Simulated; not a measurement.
All-electron atom: neutral moscovium in [Rn] 5f14 6d10 7s2 7p3 (a chosen configuration; the ground configuration is not known).

All-electron calculation, scalar-relativistic Kohn-Sham, SOGGA, spin-polarised, spherical densities, finite nucleus; open shells are filled with parallel spins first (spin-orbit coupling, left out, can overturn this in heavy ions); Fermi nuclear charge, rms radius 6.1 fm (estimated from 0.836 A^(1/3) + 0.57 fm). Program: a radial shooting solver on a logarithmic mesh with Libxc functionals.

Energy parts (eV):
| part | energy |
|---|---|
| total | -1371848.20 |
| kinetic | 1861312.00 |
| electron-nucleus | -3697023.70 |
| Hartree | 483094.92 |
| exchange-correlation | -19231.42 |

Orbitals (lengths in bohr, moments of r in powers of bohr; r(max) is where P^2 peaks; r(90%) holds 90 % of the orbital's charge):
1s up: occ. 1; eigenvalue (eV) -206787.8; r(max) 0.004879; <r> 0.009303; r(90%) 0.0179
1s down: occ. 1; eigenvalue (eV) -206787.7; r(max) 0.004879; <r> 0.009303; r(90%) 0.0179
2s up: occ. 1; eigenvalue (eV) -42680.22; r(max) 0.03247; <r> 0.03911; r(90%) 0.0621
2s down: occ. 1; eigenvalue (eV) -42680.21; r(max) 0.03247; <r> 0.03911; r(90%) 0.0621
2p up: occ. 3; eigenvalue (eV) -31415.13; r(max) 0.03070; <r> 0.04013; r(90%) 0.0662
2p down: occ. 3; eigenvalue (eV) -31415.12; r(max) 0.03070; <r> 0.04013; r(90%) 0.0662
3s up: occ. 1; eigenvalue (eV) -11519.48; r(max) 0.09461; <r> 0.1025; r(90%) 0.152
3s down: occ. 1; eigenvalue (eV) -11519.47; r(max) 0.09461; <r> 0.1025; r(90%) 0.152
3p up: occ. 3; eigenvalue (eV) -8526.393; r(max) 0.1042; <r> 0.1132; r(90%) 0.170
3p down: occ. 3; eigenvalue (eV) -8526.381; r(max) 0.1042; <r> 0.1132; r(90%) 0.170
3d up: occ. 5; eigenvalue (eV) -6811.020; r(max) 0.08664; <r> 0.1048; r(90%) 0.162
3d down: occ. 5; eigenvalue (eV) -6811.010; r(max) 0.08664; <r> 0.1048; r(90%) 0.162
4s up: occ. 1; eigenvalue (eV) -3339.665; r(max) 0.2100; <r> 0.2186; r(90%) 0.313
4s down: occ. 1; eigenvalue (eV) -3339.650; r(max) 0.2100; <r> 0.2186; r(90%) 0.313
4p up: occ. 3; eigenvalue (eV) -2372.528; r(max) 0.2377; <r> 0.2479; r(90%) 0.357
4p down: occ. 3; eigenvalue (eV) -2372.512; r(max) 0.2377; <r> 0.2479; r(90%) 0.357
4d up: occ. 5; eigenvalue (eV) -1720.932; r(max) 0.2407; <r> 0.2563; r(90%) 0.377
4d down: occ. 5; eigenvalue (eV) -1720.915; r(max) 0.2407; <r> 0.2563; r(90%) 0.377
4f up: occ. 7; eigenvalue (eV) -1129.769; r(max) 0.2023; <r> 0.2425; r(90%) 0.368
4f down: occ. 7; eigenvalue (eV) -1129.753; r(max) 0.2023; <r> 0.2425; r(90%) 0.368
5s up: occ. 1; eigenvalue (eV) -893.6852; r(max) 0.4170; <r> 0.4292; r(90%) 0.603
5s down: occ. 1; eigenvalue (eV) -893.6564; r(max) 0.4170; <r> 0.4292; r(90%) 0.603
5p up: occ. 3; eigenvalue (eV) -569.2337; r(max) 0.4818; <r> 0.5004; r(90%) 0.707
5p down: occ. 3; eigenvalue (eV) -569.2062; r(max) 0.4818; <r> 0.5004; r(90%) 0.707
5d up: occ. 5; eigenvalue (eV) -329.3073; r(max) 0.5290; <r> 0.5624; r(90%) 0.808
5d down: occ. 5; eigenvalue (eV) -329.2719; r(max) 0.5290; <r> 0.5623; r(90%) 0.808
5f up: occ. 7; eigenvalue (eV) -111.5978; r(max) 0.5769; <r> 0.6558; r(90%) 0.980
5f down: occ. 7; eigenvalue (eV) -111.5498; r(max) 0.5769; <r> 0.6558; r(90%) 0.980
6s up: occ. 1; eigenvalue (eV) -176.2349; r(max) 0.8168; <r> 0.8615; r(90%) 1.21
6s down: occ. 1; eigenvalue (eV) -176.1595; r(max) 0.8168; <r> 0.8615; r(90%) 1.21
6p up: occ. 3; eigenvalue (eV) -85.6242; r(max) 0.9939; <r> 1.077; r(90%) 1.53
6p down: occ. 3; eigenvalue (eV) -85.5575; r(max) 0.9941; <r> 1.076; r(90%) 1.53
6d up: occ. 5; eigenvalue (eV) -21.6030; r(max) 1.254; <r> 1.478; r(90%) 2.19
6d down: occ. 5; eigenvalue (eV) -21.2513; r(max) 1.251; <r> 1.460; r(90%) 2.15
7s up: occ. 1; eigenvalue (eV) -18.7244; r(max) 1.817; <r> 2.071; r(90%) 2.99
7s down: occ. 1; eigenvalue (eV) -17.5884; r(max) 1.795; <r> 2.033; r(90%) 2.93
7p up: occ. 3; eigenvalue (eV) -4.7559; r(max) 2.662; <r> 3.227; r(90%) 4.82
7p down: occ. 0; eigenvalue (eV) -2.8871; r(max) 2.615; <r> 3.247; r(90%) 4.90

The highest occupied level is 7p up at -4.756 eV. Summed over all electrons, <r^2> = 94.51 bohr^2, which gives a Langevin (diamagnetic) susceptibility term of -74.9 x 10^-6 cm^3/mol. The electron density at the nucleus is 5.375e+07 e/bohr^3 (large components only). Spin moment in Bohr magnetons: 3. The density falls to 0.001 e/bohr^3 at r = 4.88 bohr. The spin density at the nucleus is -192.6 e/bohr^3 (1s -4.7, 2s 2.2, 3s 1.1, 4s 0.1, 5s 0.9, 6s 2.5, 7s -194.7).

The run behind this needed 0.45 s of wall time on one thread (processor not recorded).
